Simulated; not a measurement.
Worked example: C3H5F + C2H2FSi → C3H5 + C2H2F2Si

Gas-phase species: C3H5F `FC1CC1`, singlet; C2H2FSi `C#C[SiH]F`, doublet; C3H5 (cyclopropyl) `[CH]1CC1`, doublet; C2H2F2Si `C#C[SiH](F)F`, singlet. A radical takes F: the energy is the difference in strength between the C–F bond broken and the Si–F bond made.

Shapes, held fixed at every level: PBE0-D4/def2-TZVP. Programs: an electronic-structure code. The zero-point and thermal change to 298 K, harmonic and unscaled (PBE0-D4/def2-TZVP), is -4.8 kJ/mol.

At CCSD(T)/CBS estimate; 1 Eh = 2625.50 kJ/mol:

| species | energy (Eh) |
| --- | --- |
| C3H5F | -216.913054 |
| C2H2FSi | -466.124031 |
| C3H5 | -117.047670 |
| C2H2F2Si | -566.054476 |

**Question.** Work out ΔH(298 K) of the reaction at this level.

**Answer.** 
1. Products less reactants: (-117.047670) + (-566.054476) − [(-216.913054) + (-466.124031)] = -0.065061 Eh = -170.8 kJ/mol.
2. With the thermal change: -170.8 + (-4.8) = -175.6 kJ/mol.

Other levels give -191.9 (HF/def2-TZVPP) to -139.6 kJ/mol (PBE-D4/def2-TZVPP). No measured value is set beside it here. Spin contamination: C2H2FSi (⟨S²⟩ up to 0.82). Open shells run unrestricted. The CBS estimate extrapolates MP2 from def2-TZVPP and def2-QZVPP and adds CCSD(T) − MP2 in the triple-zeta set, cores frozen. The median of the other correlated levels is -160.6 kJ/mol.

Cost: 28 timed runs behind this (inputs of 6 to 9 atoms) needed 1.7 s to 3.1 min of wall time each (median 12 s), on 2 threads (processor not recorded). For example: PBE0-D4/def2-TZVPP single point (4 runs), 2.2 to 6.5 s each; PBE0-D4/def2-TZVP vibrational analysis (4 runs), 59 s to 2.3 min each. This isn't a like-for-like benchmark. The program was a development build.
